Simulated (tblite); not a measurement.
C5H6F3GeOP.
SMILES with atom numbers: `[F:1][C:2]([F:3])([F:4])[c:5]1[cH:6][cH:7][c:8]([GeH2:9][PH2:10])[o:11]1` (hydrogens: H12 on C6; H13 on C7; H14, H15 on Ge9; H16, H17 on P10)

Computed with GFN2-xTB (tblite), gas phase: L-BFGS steps from a force-field or distance-geometry start until the largest atomic force falls under 0.01 eV/Å.

Step 42: E = -992.3950 eV
```
atom  x, y, z in Å  |  force x, y, z in eV/Å
F1     -3.7170    1.0642    0.1295    0.031  -0.015   0.030
C2     -2.4700    1.3366   -0.2812    0.023  -0.029  -0.043
F3     -2.5749    1.6490   -1.5903    0.030   0.030   0.010
F4     -2.0797    2.4534    0.3434   -0.016   0.012  -0.007
C5     -1.5498    0.1893   -0.0407   -0.006   0.019   0.016
C6     -1.8174   -1.1432    0.0961   -0.016  -0.014   0.000
C7     -0.5649   -1.7637    0.2807   -0.006   0.012  -0.006
C8      0.3765   -0.7741    0.2377    0.001   0.077   0.010
Ge9     2.3160   -0.6786    0.3796    0.101  -0.009  -0.009
P10     2.9032    1.4675    0.9537    0.000  -0.041  -0.018
O11    -0.2255    0.4179    0.0416   -0.064  -0.033  -0.020
H12    -2.7827   -1.6063    0.0692    0.002   0.008   0.012
H13    -0.3763   -2.8067    0.4278   -0.005  -0.038   0.001
H14     2.7067   -1.7119    1.4105   -0.019   0.042  -0.013
H15     2.8587   -1.2390   -0.9198   -0.006   0.012   0.008
H16     2.7314    1.9462   -0.3435   -0.016  -0.046   0.027
H17     4.2585    1.2114    0.7442   -0.034   0.013   0.002
```

Step 43: E = -992.3959 eV
```
atom  x, y, z in Å  |  force x, y, z in eV/Å
F1     -3.7104    1.0693    0.1243    0.014  -0.008   0.017
C2     -2.4615    1.3385   -0.2821    0.013  -0.025  -0.031
F3     -2.5586    1.6545   -1.5910    0.019   0.024   0.013
F4     -2.0704    2.4533    0.3460   -0.010   0.009  -0.006
C5     -1.5479    0.1871   -0.0395    0.000   0.019   0.036
C6     -1.8195   -1.1445    0.0988    0.000  -0.014  -0.018
C7     -0.5681   -1.7676    0.2837    0.008   0.007   0.001
C8      0.3762   -0.7803    0.2420    0.003   0.067   0.018
Ge9     2.3176   -0.6807    0.3773    0.060  -0.011  -0.010
P10     2.8881    1.4686    0.9515   -0.014  -0.038   0.012
O11    -0.2239    0.4126    0.0470   -0.039  -0.023  -0.043
H12    -2.7853   -1.6065    0.0687    0.003   0.012   0.015
H13    -0.3813   -2.8108    0.4312   -0.009  -0.040  -0.001
H14     2.7178   -1.7119    1.4060   -0.018   0.036  -0.011
H15     2.8560   -1.2358   -0.9257   -0.003   0.008   0.007
H16     2.7209    1.9447   -0.3450   -0.033  -0.031  -0.007
H17     4.2433    1.2214    0.7451    0.007   0.007   0.008
```

Problem. Estimate the geometry and energy of step 44. (The exact step hangs on the optimiser's Hessian estimate; all steps are aligned on step 43, rigid shifts and turns removed.)

Solution. E = -992.3964 eV, largest force 0.052 eV/Å
```
atom  x, y, z in Å  |  force x, y, z in eV/Å
F1     -3.7057    1.0735    0.1205    0.002  -0.004   0.004
C2     -2.4552    1.3397   -0.2830    0.000  -0.009  -0.010
F3     -2.5462    1.6586   -1.5913    0.011   0.015   0.008
F4     -2.0634    2.4531    0.3478   -0.005   0.003  -0.004
C5     -1.5470    0.1854   -0.0376    0.000   0.007   0.030
C6     -1.8209   -1.1459    0.1004    0.014  -0.010  -0.021
C7     -0.5702   -1.7706    0.2858    0.019   0.003   0.007
C8      0.3760   -0.7842    0.2455    0.006   0.033   0.016
Ge9     2.3194   -0.6820    0.3761    0.010  -0.007  -0.012
P10     2.8772    1.4691    0.9498   -0.018  -0.027   0.028
O11    -0.2233    0.4086    0.0501   -0.006  -0.001  -0.044
H12    -2.7872   -1.6064    0.0688    0.002   0.010   0.017
H13    -0.3855   -2.8149    0.4334   -0.010  -0.020  -0.004
H14     2.7252   -1.7117    1.4020   -0.014   0.025  -0.001
H15     2.8544   -1.2319   -0.9291    0.002   0.001  -0.005
H16     2.7124    1.9429   -0.3468   -0.041  -0.024  -0.022
H17     4.2329    1.2287    0.7460    0.028   0.005   0.012
```

The energy changes by -0.0005 eV. The first-order estimate −F·Δx gives -0.0007 eV and the mean of the old and new forces, exact on a quadratic surface, -0.0005 eV. The step makes an angle of 81° with the force vector and moves no atom by more than 0.013 Å.

What follows is the cost of the whole relaxation. On one thread of an Arm Neoverse V1, shared host with 32 logical CPUs at a one-minute load of 13, this took 1.2 s of wall time.
